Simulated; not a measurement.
Ionisation ladder of mendelevium, from Md40+ to Md46+. Each ion is in the ground configuration listed by NIST, and IE = E(next ion) - E(this ion). Method: scalar-relativistic Kohn-Sham, r2SCAN, spin-polarised, spherical densities, finite nucleus; open shells are filled with parallel spins first (spin-orbit coupling, left out, can overturn this in heavy ions); meta-GGA in the generalised Kohn-Sham scheme; Fermi nuclear charge, rms radius 5.89 fm (estimated from 0.836 A^(1/3) + 0.57 fm); computed with a radial shooting solver on a logarithmic mesh with Libxc functionals.

species	configuration	IE, Delta-SCF (eV)	-e(HOMO) (eV)	HOMO	IE, NIST (eV)	kind	error (eV)
Md40+	[Kr] 4d10 4f14 5s1	1678.6	1659.9	5s up	1660	theory	+18.6
Md41+	[Kr] 4d10 4f14	2005.2	1968.9	4f	1840	theory	+165.2
Md42+	[Kr] 4d10 4f13	2080.3	2043.5	4f down	1930	theory	+150.3
Md43+	[Kr] 4d10 4f12	2156.2	2119.0	4f down	2020	theory	+136.2
Md44+	[Kr] 4d10 4f11	2233.0	2195.4	4f down	2110	theory	+123.0
Md45+	[Kr] 4d10 4f10	2310.6	2272.7	4f down	2200	theory	+110.6
Md46+	[Kr] 4d10 4f9	2389.0	2350.8	4f down	2290	theory	+99.0

Reference values: NIST Atomic Spectra Database (exp. = measured, semi-emp. = semi-empirical, theory = theoretical value adopted there). The ionisation energy per charge of the ion left behind rises most, in proportion, at Md41+ ([Kr] 4d10 4f14), from 40.940 to 47.744 eV. Open shells are spherical and high-spin; term and fine-structure splittings are not resolved. Spin-orbit splitting is averaged out at the scalar-relativistic level.

Time and hardware: 8 timed runs behind this needed 0.18 to 3.5 s of wall time each (median 0.19 s), on one thread (processor not recorded).
